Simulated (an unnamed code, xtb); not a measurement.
FGeH2SbSi: which of two structures lies lower

Structure X: a singlet given by its coordinates. Structure Y: a singlet given by its coordinates. Both are isolated molecules in the gas phase, relaxed with B3LYP-D3(BJ)/def2-SVP.

X (Å):

```xyz
6

F     1.2225    0.1512    0.5876
Ge   -1.6832   -1.7254   -0.6916
Sb    0.3299   -1.2715   -1.9621
Si   -0.2854   -0.4236    0.9402
H    -1.1113    0.7635    1.2961
H    -0.1241   -1.3239    2.1155
```

Close contacts (Å): F1–Si4 1.65, Ge2–Sb3 2.42, Ge2–Si4 2.51, Sb3–Si4 3.09, Si4–H5 1.49, Si4–H6 1.49.

Y (Å):

```xyz
6

F     1.2082    0.5318   -0.2390
Ge   -0.4060   -2.6782    0.9744
Sb   -1.4331   -1.7051   -1.1531
Si   -0.2330   -0.0433    0.2696
H    -0.9135    1.0856    0.9543
H     0.1603   -0.9435    1.5295
```

Close contacts (Å): F1–Si4 1.63, Ge2–Sb3 2.55, Ge2–Si4 2.73, Sb3–Si4 2.50, Ge2–H6 1.91, Si4–H5 1.49, Si4–H6 1.60.

Problem. Which of the two would you expect CCSD(T)/def2-SVP electronic energies to favour?

Solution. Structure Y; the calculation gives E(Y) − E(X) = −0.441 eV.

Level by level:

| level | geometry | E(Y) − E(X) (eV) | departure from the last row (eV) | job, with rough time for the two |
| --- | --- | --- | --- | --- |
| B3LYP-D3(BJ)/def2-SVP | B3LYP-D3(BJ)/def2-SVP | −0.530 | −0.089 | optimisation, 2.4 min |
| HF/def2-SVP | B3LYP-D3(BJ)/def2-SVP | −0.316 | +0.126 | part of the CCSD(T) run |
| MP2/def2-SVP | B3LYP-D3(BJ)/def2-SVP | −0.580 | −0.139 | part of the CCSD(T) run |
| CCSD(T)/def2-SVP | B3LYP-D3(BJ)/def2-SVP | −0.441 |  | single point, 44 s |

The levels shown agree on the order. The largest departure from CCSD(T)/def2-SVP is that of MP2/def2-SVP, 0.139 eV. Levels run at GFN2-xTB geometries aren't shown. MP2 in a larger basis moves the difference by −0.121 eV, a step that isn't added because spin contamination makes open-shell MP2 unreliable in this search.

With harmonic frequencies from B3LYP-D3(BJ)/def2-SVP (ideal gas, rigid rotor, one conformer each, 298.15 K, 1 atm): on the last row, ΔE + ΔZPE = −0.444, ΔH = −0.459, ΔG = −0.404 eV.

The T1 diagnostic of structure X is large, so the coupled-cluster value is less sure. The correlated steps freeze 19 core orbitals; the filled d shell of Ge and Sb is correlated, in a basis made for valence electrons. Atoms past krypton carry core potentials in the def2 sets and no spin–orbit term is included. Mirror images aren't counted in ΔG. Programs: unnamed code; the last row on 1 thread of Arm Neoverse V1 on a shared host.
